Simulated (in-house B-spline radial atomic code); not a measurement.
RPA and G0W0 for Ra2+, [Xe] 4f14 5d10 6s2 6p6, as one setting changes: the highest l of the empty states. Start: r2SCAN. A dash marks a level of low quasi-particle weight. Computed with an all-electron radial atomic-structure program (B-spline basis): all electrons, scalar-relativistic (spin-free one-electron X2C), finite nucleus, each spin shell either full or empty, empty states to the listed l with an (l + 1/2)⁻⁴ tail; G0W0 by contour deformation at full frequency.

Without the two-electron picture change, the correlation of inner shells comes somewhat too large for so heavy an element.

Spin-orbit coupling, left out, splits p levels strongly here.

```json
{"highest l of the empty states": "5", "RPA summed (Eh)": "-6.6114", "RPA extrapolated (Eh)": "-7.7789", "G0W0 level (eV)": "6p -34.20"}
{"highest l of the empty states": "6", "RPA summed (Eh)": "?", "RPA extrapolated (Eh)": "?", "G0W0 level (eV)": "?"}
{"highest l of the empty states": "7", "RPA summed (Eh)": "-7.2732", "RPA extrapolated (Eh)": "-7.7492", "G0W0 level (eV)": "6p -34.18"}
{"highest l of the empty states": "8", "RPA summed (Eh)": "-7.4058", "RPA extrapolated (Eh)": "-7.7206", "G0W0 level (eV)": "6p -34.18"}
{"highest l of the empty states": "9", "RPA summed (Eh)": "-7.4844", "RPA extrapolated (Eh)": "-7.6968", "G0W0 level (eV)": "6p -34.17"}
{"highest l of the empty states": "10", "RPA summed (Eh)": "?", "RPA extrapolated (Eh)": "?", "G0W0 level (eV)": "?"}
{"highest l of the empty states": "11", "RPA summed (Eh)": "-7.5644", "RPA extrapolated (Eh)": "-7.6696", "G0W0 level (eV)": "6p -34.17"}
```

Task: What belongs in the row for 10?

Result: RPA summed (Eh): -7.5331; RPA extrapolated (Eh): -7.6807; G0W0 level (eV): 6p -34.17.

Task: What belongs in the row for 6?

Result: RPA summed (Eh): -7.0403; RPA extrapolated (Eh): -7.7767; G0W0 level (eV): 6p -34.20.

Timing: 7 timed runs behind this took 2 to 3.6 s of wall time each (median 2.8 s), on one thread (processor not recorded).
